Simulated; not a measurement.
Harmonic frequencies (cm⁻¹) at PBE0-D4/def2-TZVP from the program: 70, 96, 100, 142, 173, 260, 262, 295, 302, 442, 470, 672, 679, 2337, 2339.

Which molecule is it?
A. `[OH][SnH]([F])[F]`
B. `[F][SnH2][C](F)(F)F`
C. `N#[C][Sn]([F])([F])[C]#N`
D. `O=C=[N][Sn]([F])([F])[F]`

C.

Wall-clock times of runs on species here: PBE0-D4/def2-TZVP vibrational analysis (4 runs), 55 s to 4 min each. They ran on 2 to 4 threads of AMD EPYC 7R13 or Arm Neoverse V2 (where recorded), plus one NVIDIA H100 GPU for one of the runs. Some shared hosts and GPUs; development build.
